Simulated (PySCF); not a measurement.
## Electronic absorption of Pd(PH3)(CO)3

Compound: Pd(PH3)(CO)3, C3H3O3PPd (singlet state).
Cartesian coordinates in Å at the PBE0-D3(BJ)/def2-SVP level; atoms count from 1:
```
atom  x, y, z in Å
Pd1   -0.083   -0.005   -0.695
P2     0.259   -0.025    1.703
H3     0.717    1.135    2.385
H4     1.184   -0.924    2.302
H5    -0.816   -0.304    2.590
C6     1.725    0.010   -1.499
O7     2.754    0.027   -1.985
C8    -1.106    1.643   -1.066
O9    -1.706    2.583   -1.295
C10   -1.110   -1.646   -1.086
O11   -1.718   -2.580   -1.323
```

The calculation used PySCF 2.14.0, density-fitted response routines, TDDFT CAM-B3LYP/def2-SVPD, vertical, gas phase, core orbitals frozen in the response, def2 core potentials past Kr. Spin–orbit coupling is left out.

Question: What does the calculation give for the low-lying excited states?

Answer: 

```csv
state,E (eV),E (kJ/mol),λ (nm),f,"main configurations (H = HOMO, L = LUMO)"
S1,4.67,451,265.4,0.0024,H-1→L (86%)
S2,4.69,453,264.2,0.0028,H-2→L (84%)
S3,4.81,464,258.0,0.159,H→L (87%)
S4,5.06,489,244.8,0.0007,H→L+1 (82%)
S5,5.10,492,243.2,0.0009,H→L+2 (78%)
S6,5.23,505,236.8,0.0005,"H-1→L+1 (44%), H-2→L+2 (26%), H→L+3 (21%)"
S7,5.31,512,233.6,0.0007,"H→L+5 (47%), H-2→L+2 (12%), H-1→L+1 (12%)"
S8,5.31,512,233.4,0.0008,"H→L+4 (54%), H-1→L+2 (14%), H-2→L+1 (14%)"
S9,5.34,515,232.2,0.0000,"H→L+3 (60%), H-2→L+2 (17%)"
```

Triplets (Tamm–Dancoff): T1 4.03 eV, H→L (89%); T2 4.31 eV, H-1→L (87%); T3 4.33 eV, H-2→L (87%); T4 4.74 eV, H→L+1 (54%), H-2→L+1 (15%), H-1→L+1 (11%).

The lowest singlet comes at 265 nm (451 kJ/mol) in the ultraviolet; it is very weak; its leading configuration is HOMO-1→LUMO (86%). The most intense listed level is S3 at 4.81 eV (258 nm, f = 0.159), 0.13 eV above S1. S7/S8 lie within about 0.01 eV of each other. For S1 the Löwdin share of palladium is 63% in HOMO-1 and 25% in LUMO; for S3 the Löwdin share of palladium is 51% in HOMO and 25% in LUMO. Orbital energies (eV): HOMO-3 -10.32, HOMO-2 -8.49, HOMO-1 -8.46, HOMO -8.06, LUMO -0.16, LUMO+1 0.67, LUMO+2 0.69. Weighted by f, the mean energy of these states is 4.81 eV. The listed states span 0.67 eV, and the widest gap between neighbours is 0.26 eV (S3 to S4). The vertical ionisation energy (ΔSCF) is 8.47 eV, 3.13 eV above S9. Orbitals of the list HOMO-3 to LUMO+2 that lie within 0.01 eV of each other are written together with a slash and their weights summed (≥ marks a lower bound); for degenerate orbitals outside that list single weights are arbitrary. Only the lowest 10 singlets were computed, as vertical energies without vibronic structure. The highest level found (5.46 eV, f 0.0005 so far) is left out, since the window may have cut off a degenerate partner.

The TDDFT CAM-B3LYP/def2-SVPD run behind this (11 atoms in its input) took 10 min of wall time on one thread of Intel Xeon at 2.5 GHz, with a peak memory of 1.3 GiB. The host was shared with other jobs, which can slow a run.
